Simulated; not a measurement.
Values are calculated unless marked as measured or tabulated.
Q: All-electron atom: Mt in [Hg] 5f14 6p5.5 6d7 7s2 7p0.5 (fractional occupations, a model configuration). Code: a radial shooting solver on a logarithmic mesh with Libxc functionals. Model: scalar-relativistic Kohn-Sham, LDA (Slater exchange, Perdew-Wang correlation), spin-polarised, spherical densities, finite nucleus; open shells are filled with parallel spins first (spin-orbit coupling, left out, can overturn this in heavy ions); Fermi nuclear charge, rms radius 6.02 fm (estimated from 0.836 A^(1/3) + 0.57 fm). Some entries of the table are withheld. Estimate them.

| orbital | occ. | eigenvalue (hartree) | r(max) (bohr) |
|---|---|---|---|
| 1s up | 1 | -6554.087 | 0.005676 |
| 1s down | 1 | -6554.085 | 0.005676 |
| 2s up | 1 | -1316.404 | 0.03621 |
| 2s down | 1 | -1316.400 | 0.03621 |
| 2p up | 3 | -1008.861 | 0.03306 |
| 2p down | 3 | -1008.857 | 0.03306 |
| 3s up | 1 | -349.9879 | 0.1043 |
| 3s down | 1 | -349.9854 | 0.1043 |
| 3p up | 3 | -267.5847 | 0.1120 |
| 3p down | 3 | -267.5822 | 0.1120 |
| 3d up | 5 | -214.4557 | 0.09254 |
| 3d down | 5 | -214.4523 | 0.09254 |
| 4s up | 1 | -98.25367 | 0.2312 |
| 4s down | 1 | -98.24952 | 0.2312 |
| 4p up | 3 | -71.55137 | 0.2565 |
| 4p down | 3 | -71.54724 | 0.2565 |
| 4d up | 5 | -51.33241 | 0.2592 |
| 4d down | 5 | -51.32781 | 0.2592 |
| 4f up | 7 | -32.11033 | 0.2188 |
| 4f down | 7 | -32.10598 | 0.2188 |
| 5s up | 1 | -24.71259 | 0.4622 |
| 5s down | 1 | -24.70397 | 0.4622 |
| 5p up | 3 | -15.87374 | 0.5264 |
| 5p down | 3 | -15.86527 | 0.5264 |
| 5d up | 5 | -8.61404 | 0.5808 |
| 5d down | 5 | -8.60389 | 0.5808 |
| 6s up | 1 | -4.25726 | 0.9312 |
| 6s down | 1 | -4.21863 | 0.9295 |
| 6p up | 3 | -1.99424 | (1) |
| 5f up | 7 | (2) | 0.6546 |
| 5f down | 7 | (3) | 0.6541 |
| 6p down | 2.5 | -1.93585 | (4) |
| 7s up | 1 | -0.37057 | 2.221 |
| 7s down | 1 | -0.32462 | 2.249 |
| 6d up | 5 | -0.32042 | 1.516 |
| 6d down | 2 | -0.25795 | 1.516 |
| 7p up | 0.5 | -0.07522 | 3.397 |
| 7p down | 0 | -0.05461 | 3.563 |

A: 
(1) 6p up r(max) (bohr): 1.132
(2) 5f up eigenvalue (hartree): -1.96462
(3) 5f down eigenvalue (hartree): -1.94483
(4) 6p down r(max) (bohr): 1.128

Cost: the calculation behind this took 0.36 s on one thread of AMD EPYC 7R43. The host was shared with other jobs.
